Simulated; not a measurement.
The nuclear charge of the lawrencium ion Lr2+ is varied continuously with 101 electrons held in [Rn] 5f14 7s1. Method: Dirac Kohn-Sham, PBE, spin-unpolarised, spherical densities, finite nucleus; Fermi nuclear charge, rms radius 5.95 fm (estimated from 0.836 A^(1/3) + 0.57 fm); computed with a radial shooting solver on a logarithmic mesh with Libxc functionals. By the Hellmann-Feynman theorem dE/dZ = E(electron-nucleus)/Z, the electronic potential at the nucleus (averaged over a nucleus of fixed radius).

Z,E (hartree),E(electron-nucleus)/Z (hartree),HOMO,e(HOMO) (eV),<r> HOMO (bohr)
102.6,-37336.7884,-968.719,7s1/2,-14.671,3.144
102.8,-37530.9066,-972.465,7s1/2,-16.415,3.068
103,-37725.7753,-976.225,7s1/2,-18.211,2.998
103.2,-37921.3974,-979.999,7s1/2,-20.059,2.933
103.4,-38117.7759,-983.789,7s1/2,-21.956,2.872
103.6,-38314.9139,-987.594,7s1/2,-23.901,2.815
103.8,-38512.8145,-991.414,7s1/2,-25.894,2.762
104,-38711.4807,-995.251,7s1/2,-27.933,2.712

The central difference of E at Z = 103 is -976.227 hartree, to compare with the third column; the second derivative is -18.8 hartree.

Time and hardware: 8 timed runs behind this needed 0.26 to 0.27 s of wall time each (median 0.27 s), on one thread (processor not recorded).
